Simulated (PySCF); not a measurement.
## Ionisation energy of No⁷²⁺ by level of theory

No⁷²⁺ [Ar] 3d10 4s2 (1S) → No⁷³⁺ [Ar] 3d10 4s1 (2S), as a difference of total energies. Computed with PySCF 2.14 in an even-tempered Gaussian basis (17 s from 14 bohr⁻², ratio 2.5; 14 p from 18 bohr⁻², ratio 2.5; 7 d from 31 bohr⁻², ratio 2.5; 4 f from 77 bohr⁻², ratio 2.7; 4 g from 110 bohr⁻², ratio 2.7), with the spin-free X2C one-electron Hamiltonian (Gaussian nucleus). Correlated levels: outer shells: [Ne] frozen; virtual orbitals above 40 to 60 times the deepest correlated orbital energy dropped. The calculations carry no spin-orbit coupling.

```csv
method,ionisation energy (eV)
UHF,6101.9
LDA,6114.1
PBE,6116.5
PBE0,6113.1
r2SCAN,6106.8
PW91,6117.3
B97-3,6111.6
MP2 (outer shells),6104.9
SCS-MP2 (outer shells),6104.8
```

Question: How much does correlation contribute at MP2 (outer shells)?

Answer: 6104.9 − (6101.9) = 3.0 eV, measured against UHF.

Breit and QED terms and the two-electron picture change are absent.

For comparison: 6110 ± 70 eV (theoretical estimate listed by NIST; NIST Atomic Spectra Database, ionization energies).
